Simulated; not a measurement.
The numbers below are computed, except where a source is named.
Ag I, 47 electrons, occupied as [Kr] 4d10 5s1. Level of theory: non-relativistic Kohn-Sham, exchange-only LDA, spin-polarised, spherical densities, point nucleus; open shells are filled with parallel spins first (spin-orbit coupling, left out, can overturn this in heavy ions); relativity is left out, which matters for an element this heavy (a radial shooting solver on a logarithmic mesh with Libxc functionals).

Unscreened Slater integrals over Kohn-Sham orbitals (hartree). They are taken over the spin-up orbitals.

integral      value
F0(5s,5s)   0.26953
F0(5s,4d)   0.33908
G2(5s,4d)  0.049927
F0(5s,4p)   0.35011
G1(5s,4p)  0.015521
F0(5s,4s)   0.35174
G0(5s,4s)  0.010370
F0(4d,4d)   0.64425
F2(4d,4d)   0.31019
F4(4d,4d)   0.19979
F0(4d,4p)   0.74168
F2(4d,4p)   0.35625
G1(4d,4p)   0.44701
G3(4d,4p)   0.27118
F0(4d,4s)   0.76084
G2(4d,4s)   0.33020
F0(4p,4p)   0.88708
F2(4p,4p)   0.46302
F0(4p,4s)   0.91846
G1(4p,4s)   0.62477
F0(4s,4s)   0.95357

The run behind this took 0.49 s on one thread (processor not recorded).
